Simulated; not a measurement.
Reactions of `[F][GeH]([F])[SiH3]`.

Program: an electronic-structure code. Geometries: PBE0-D4/def2-TZVP. ΔE: electronic, gas phase. CCSD(T)/CBS is the MP2 limit (def2-TZVPP, def2-QZVPP) plus CCSD(T) − MP2 in def2-TZVPP, frozen cores. This one scheme is used for every species. Functionals use def2-TZVPP. B3LYP here is the variant with VWN-RPA as its local correlation; programs differ in this. For Ge, Se outer-core shells are correlated without core-valence functions, which leaves a few kJ/mol of doubt a bond. Scalar relativity is left out up to krypton. Each species was taken in one conformer, which may not be the lowest.

```json
{"reaction": "`[F][GeH]([F])[SiH3]` + `CBO` → `[OH][GeH]([F])[SiH3]` + `CBF`", "B3LYP-D4 (kJ/mol)": "25", "PBE-D4 (kJ/mol)": "27", "ωB97X-V (kJ/mol)": "24", "MP2/CBS(def2) (kJ/mol)": "21"}
{"reaction": "`[F][GeH]([F])[SiH3]` + NH₃ → `[NH2][GeH]([F])[SiH3]` + H–F", "B3LYP-D4 (kJ/mol)": "54", "PBE-D4 (kJ/mol)": "50", "ωB97X-V (kJ/mol)": "54", "MP2/CBS(def2) (kJ/mol)": "41"}
{"reaction": "`[F][GeH]([F])[SiH3]` + CH₃NH₂ → `C[NH][GeH]([F])[F]` + SiH₄", "B3LYP-D4 (kJ/mol)": "-12", "PBE-D4 (kJ/mol)": "0", "ωB97X-V (kJ/mol)": "-17", "MP2/CBS(def2) (kJ/mol)": "-24"}
{"reaction": "`[F][GeH]([F])[SiH3]` + `CCS` → `CCS[SiH3]` + `[F][GeH2][F]`", "B3LYP-D4 (kJ/mol)": "-35", "PBE-D4 (kJ/mol)": "-30", "ωB97X-V (kJ/mol)": "-38", "MP2/CBS(def2) (kJ/mol)": "-49"}
{"reaction": "`[F][GeH]([F])[SiH3]` + `[AlH3]` → `[F][GeH]([AlH2])[SiH3]` + H–F", "B3LYP-D4 (kJ/mol)": "45", "PBE-D4 (kJ/mol)": "29", "ωB97X-V (kJ/mol)": "52", "MP2/CBS(def2) (kJ/mol)": "38"}
{"reaction": "`[F][GeH]([F])[SiH3]` + H₂Se → `[F][GeH]([F])[SeH]` + SiH₄", "B3LYP-D4 (kJ/mol)": "-44", "PBE-D4 (kJ/mol)": "-39", "ωB97X-V (kJ/mol)": "-45", "MP2/CBS(def2) (kJ/mol)": "-53"}
{"reaction": "`[F][GeH]([F])[SiH3]` → `F[SiH](F)[GeH3]`", "B3LYP-D4 (kJ/mol)": "-141", "PBE-D4 (kJ/mol)": "-133", "ωB97X-V (kJ/mol)": "-137", "MP2/CBS(def2) (kJ/mol)": "-154"}
{"reaction": "`[F][GeH]([F])[SiH3]` → `[F][GeH2][F]` + `[SiH2]`", "B3LYP-D4 (kJ/mol)": "251", "PBE-D4 (kJ/mol)": "265", "ωB97X-V (kJ/mol)": "262", "MP2/CBS(def2) (kJ/mol)": "266"}
{"reaction": "`[F][GeH]([F])[SiH3]` + `CBNC` → `CBN(C)[SiH3]` + `[F][GeH2][F]`", "B3LYP-D4 (kJ/mol)": "-11", "PBE-D4 (kJ/mol)": "2", "ωB97X-V (kJ/mol)": "-14", "MP2/CBS(def2) (kJ/mol)": "-25"}
{"reaction": "`[F][GeH]([F])[SiH3]` → `[F][GeH]` + `F[SiH3]`", "B3LYP-D4 (kJ/mol)": "58", "PBE-D4 (kJ/mol)": "80", "ωB97X-V (kJ/mol)": "81", "MP2/CBS(def2) (kJ/mol)": "75"}
```

Problem. Give the CCSD(T)/CBS values in the same order. (Estimate.)

Solution. Computed: 22, 44, -19, -40, 36, -46, -151, 251, -17, 68 kJ/mol.

Largest T1 diagnostic: 0.014, for `[F][GeH]`.

Wall times of runs on species here (2 to 15 atoms): PBE-D4/def2-TZVPP single point (23 runs), 0.2 to 6 s each on 2 to 4 threads; B3LYP-D4/def2-TZVPP single point (23 runs), 0.25 to 12 s each on 2 to 4 threads; wB97X-V/def2-TZVPP single point (23 runs), 0.4 to 16 s each on 2 to 4 threads; CCSD(T)/def2-QZVPP single point (10 runs), 0.75 to 29 s each on 2 threads, plus one NVIDIA H100 GPU for 2 of the runs; CCSD(T)/def2-TZVPP single point (23 runs), 0.25 s to 9.7 min each on 2 to 4 threads, plus one NVIDIA H100 GPU for one of the runs; PBE0-D4/def2-TZVP vibrational analysis (21 runs), 0.9 s to 6.6 min each on 2 to 4 threads. They ran on various AMD EPYC, Arm Neoverse and Intel Xeon processors (where recorded). Some hosts and some GPUs were shared, so the times are rough. The program was a development build.
